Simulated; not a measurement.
`C[CH2][AlH][SiH3]` + `BC(F)CC` → `BC(F)C[SiH3]` + `C[CH2][AlH][CH3]`  (redistribution)

Computed with an electronic-structure code on PBE0-D4/def2-TZVP structures; ΔE is electronic, products minus reactants. CCSD(T)/CBS adds triple-zeta CCSD(T) − MP2 to the extrapolated MP2 energy (def2 sets, frozen cores). Functionals use def2-TZVPP. B3LYP here is the variant with VWN-RPA as its local correlation; programs differ in this. Each species was taken in one conformer, which may not be the lowest.

`C[CH2][AlH][SiH3]`:

```xyz
13

C     1.096    1.130    0.874
C     0.913   -0.354    1.187
Al   -0.351   -1.340    0.058
Si   -1.547   -0.156   -1.740
H     1.456    1.286   -0.146
H     1.813    1.610    1.546
H     0.155    1.680    0.962
H     1.876   -0.880    1.134
H     0.591   -0.490    2.229
H    -0.588   -2.894    0.320
H    -2.341    0.984   -1.192
H    -2.488   -1.014   -2.515
H    -0.585    0.437   -2.717
```

`BC(F)CC`:

```xyz
13

B    -0.517    1.115   -1.355
C    -0.920   -0.095   -0.467
F    -2.294   -0.137   -0.214
C    -0.185   -0.224    0.866
C     1.291   -0.550    0.718
H    -1.339    1.873   -1.771
H     0.634    1.262   -1.642
H    -0.686   -0.999   -1.061
H    -0.317    0.694    1.446
H    -0.690   -1.017    1.427
H     1.436   -1.474    0.152
H     1.836    0.243    0.204
H     1.751   -0.688    1.698
```

`BC(F)C[SiH3]`:

Cartesian coordinates in Å:
```
B -1.852 0.751 -0.656
C -1.046 -0.311 0.118
F -0.848 -1.516 -0.559
C 0.277 0.483 0.159
Si 1.773 -0.662 0.321
H -1.924 0.682 -1.845
H -2.268 1.701 -0.063
H -1.353 -0.560 1.135
H 0.429 1.086 -0.751
H 0.268 1.174 1.004
H 1.552 -1.608 1.444
H 2.958 0.185 0.627
H 2.033 -1.406 -0.934
```

`C[CH2][AlH][CH3]`:

Cartesian coordinates in Å:
```
C -0.304 1.458 -0.997
C -1.220 0.599 -0.128
Al -0.398 -0.928 0.789
C 1.501 -1.360 0.617
H 0.513 1.894 -0.415
H 0.161 0.873 -1.797
H -0.837 2.286 -1.474
H -1.709 1.217 0.637
H -2.057 0.210 -0.726
H -1.320 -1.851 1.709
H 2.048 -0.664 -0.023
H 1.633 -2.367 0.208
H 1.988 -1.367 1.599
```

```
             level  ΔE (kJ/mol)  difference from CCSD(T)/CBS
           PBE0-D4        -23.1                          8.1
          B3LYP-D4        -30.0                          1.2
           ωB97X-V        -27.5                          3.7
           ωB97M-V        -39.2                         -8.0
            B2PLYP        -32.9                         -1.7
            r2SCAN        -33.8                         -2.6
              PBE0        -22.4                          8.8
             B3LYP        -28.2                          3.0
     HF/def2-TZVPP        -19.6                         11.6
    MP2/def2-TZVPP        -40.9                         -9.7
SCS-MP2/def2-TZVPP        -35.0                         -3.8
   CCSD/def2-TZVPP        -27.1                          4.1
CCSD(T)/def2-TZVPP        -29.3                          1.9
     HF/def2-QZVPP        -20.5                         10.7
SCS-MP2/def2-QZVPP        -36.3                         -5.1
    CCSD/CBS(def2)        -29.1                          2.1
       CCSD(T)/CBS        -31.2                            0
```

Largest T1 diagnostic among the species: 0.012.

In def2-TZVPP, CCSD(T) changes the Hartree–Fock value by −9.7 kJ/mol (the triples alone add −2.1 kJ/mol) and MP2 changes it by −21.3 kJ/mol.

CCSD(T)/CBS has its own doubt, a few kJ/mol and more with outer-core shells, so smaller differences from it don't rank the levels.

Wall-clock times of runs on species here (13 atoms): PBE0-D4/def2-TZVPP single point (4 runs), 2 to 6.5 s each; wB97X-V/def2-TZVPP single point (4 runs), 5.5 to 14 s each; B97M-V/def2-TZVPP single point (2 runs), 5.5 to 19 s each; MP2/def2-QZVPP single point (4 runs), 16 to 49 s each; PBE0-D4/def2-TZVP relaxation (4 runs), 31 s to 2.7 min each; PBE0-D4/def2-TZVP vibrational analysis (2 runs), 2 to 5.4 min each. They ran on 4 threads of various Arm Neoverse and Intel Xeon processors (where recorded). Some hosts were shared, so the times are rough. The program was a development build.
